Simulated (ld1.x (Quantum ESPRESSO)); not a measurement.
**Plane-wave convergence, RRKJ potential for thulium**

- Element: Tm
- Generator: ld1.x (Quantum ESPRESSO) 7.5
- Type: norm-conserving RRKJ (Kleinman–Bylander form)
- Functional: LDA (PZ)
- Relativity: scalar-relativistic
- Frozen core: [Kr] 4d10 5s2
- Valence charge: 21
- Reference configuration: 4f12 5p6 5d1 6s2 6p0
- Partial waves: 6s (bound): rc 3.25 bohr; 5p (bound): rc 2.25 bohr; 5d (bound): rc 1.90 bohr; 4f (bound): rc 1.10 bohr
- Local potential: all-electron potential smoothed inside 1.90 bohr (lloc = -2)
- Core correction: none
- rho0: 0.005

The pseudo-atom Hamiltonian at the reference potential is diagonalised in spherical Bessel functions j_l(qr) that vanish at 20 bohr, with q² up to the cutoff. All-electron valence levels (Ry): 6s -0.3411, 5p -2.2418, 6p -0.1024, 5d -0.1575, 4f -0.7170.

**Question.** How do the lowest levels (Ry) of each channel move with the cutoff, and are there ghosts?

**Answer.**

```tsv
cutoff (Ry)	s #1	s #2	p #1	p #2	p #3	d #1	f #1	Σ f·Δε (mRy)
8	-0.6646	-0.3275	-2.0183	-0.0859	0.0509	-0.0822	0.1003	11251.1
25	-1.0054	-0.3411	-2.2418	-0.1042	0.0459	-0.1562	0.1003	9809.1
50	-1.0060	-0.3412	-2.2418	-0.1042	0.0459	-0.1575	0.1003	9807.7
100	-1.0060	-0.3412	-2.2418	-0.1042	0.0459	-0.1575	0.1003	9807.4
180	-1.0060	-0.3412	-2.2418	-0.1042	0.0459	-0.1575	-0.7123	57.2
400	-1.0060	-0.3412	-2.2418	-0.1042	0.0459	-0.1575	-0.7170	0.0
```

Result: ghost state, extra bound levels that the all-electron valence spectrum of the same l lacks: s at -13.7 eV (a true bound ghost makes a file unfit for plane-wave use); 10 mRy is reached at 260 Ry and 1 mRy at over 300 Ry.

No test is counted, since the test run did not reproduce the reference configuration.

Time and hardware: the calculation behind this took 5.1 s (wall time) on one thread (processor not recorded).
